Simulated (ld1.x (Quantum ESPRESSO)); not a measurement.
PBE PAW dataset for U, fully relativistic all-electron reference.

ld1.x (Quantum ESPRESSO) 7.5 input, shortened:

```
&input
   title='U', zed=92., rel=2, dft='PBE', iswitch=3,
   config='[Rn] 5f3 6d1 7s0 7p0', rel_dist='average'
 /
 &inputp
   pseudotype=3, lpaw=.true., tm=.true., lloc=-2, rcloc=2.40,
   nlcc=.true., rcore=1.95,
   which_augfun='BESSEL', rmatch_augfun=1.45
 /
8
7S  1  0   0.00   0.00  2.75  3.60  0.0
7S  1  0   0.00  -0.70  2.75  3.60  0.0
7P  2  1   0.00   0.00  3.10  4.00  0.0
7P  2  1   0.00   1.80  3.10  4.00  0.0
6D  3  2   1.00   0.00  2.50  3.25  0.0
6D  3  2   0.00   1.00  2.50  3.25  0.0
5F  4  3   3.00   0.00  1.60  2.15  0.0
5F  4  3   0.00   4.10  1.60  2.15  0.0
 &test
   configts(1)='5f3 6d1 7s0 7p0'
 /
```

Open shells are filled in proportion to 2j + 1 (rel_dist='average').

All-electron outer shells of the reference configuration (PBE, scalar-relativistic, ld1.x):

```csv
shell,level (eV),outermost node (bohr),outermost maximum (bohr)
6s,-60.96,0.78,1.35
6p,-36.28,0.89,1.61
5f,-16.33,0.44,1.05
7s,-14.91,1.73,3.21
6d,-14.18,1.07,2.29
7p,-10.12,2.15,4.12
```

Calculated quality:

```json
{
  "Configuration tests": "test run stopped at test 1 of 7 (negative rho)"
}
```

The ghost test of this file was not conclusive.

Generation and tests took about 3.5 s on one core of a shared server CPU.
